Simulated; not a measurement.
`C[SiH](N)[GeH3]`. Charge 0, multiplicity 1.

```
atom   x (Å)   y (Å)   z (Å)
  C1  -1.376   1.154   0.273
 Si2   0.266   0.490  -0.315
  N3   1.506   0.987   0.780
 Ge4   0.084  -1.882  -0.588
  H5  -1.340   2.243   0.355
  H6  -2.175   0.883  -0.422
  H7  -1.636   0.745   1.253
  H8   0.634   1.064  -1.640
  H9   2.465   0.951   0.474
 H10   1.441   0.723   1.751
 H11   1.404  -2.503  -1.087
 H12  -0.253  -2.569   0.754
 H13  -1.019  -2.286  -1.588
```

Question: What are the harmonic wavenumbers in cm⁻¹ at PBE0-D4/def2-TZVP (finite differences of forces, unscaled)? (Estimate.)

Answer: the program gave: 85, 127, 139, 156, 177, 250, 343, 425, 431, 459, 634, 696, 732, 784, 814, 862, 878, 884, 894, 919, 1274, 1446, 1449, 1585, 2115, 2122, 2128, 2197, 3048, 3131, 3139, 3591, 3683.

Question: Is this a minimum?

Answer: Yes, all 33 modes are real.

Question: Give the ideal-gas thermochemistry at 298.15 K and 1 bar (rigid rotor, harmonic oscillator; point group C1, symmetry number 1).

Answer: Zero-point energy 248.8 kJ/mol; H(298) − E = 274.1 kJ/mol; entropy 378.2 J/(mol·K), of which translation 170.1, rotation 115.4, vibration 92.8; G(298) − E = 161.3 kJ/mol. Modes under 100 cm⁻¹ are hindered rotations or soft bends, so the harmonic entropy is rough.

Question: Rotational constants (cm⁻¹)?

Answer: 0.1796, 0.05799, 0.04798.

Wall times of runs on this molecule (13 atoms): PBE0-D4/def2-TZVP relaxation, 28 s; PBE0-D4/def2-TZVP vibrational analysis, 2.9 min. They ran on 4 threads of AMD EPYC 7B13. The hosts were shared, so the times are rough. The program was a development build.
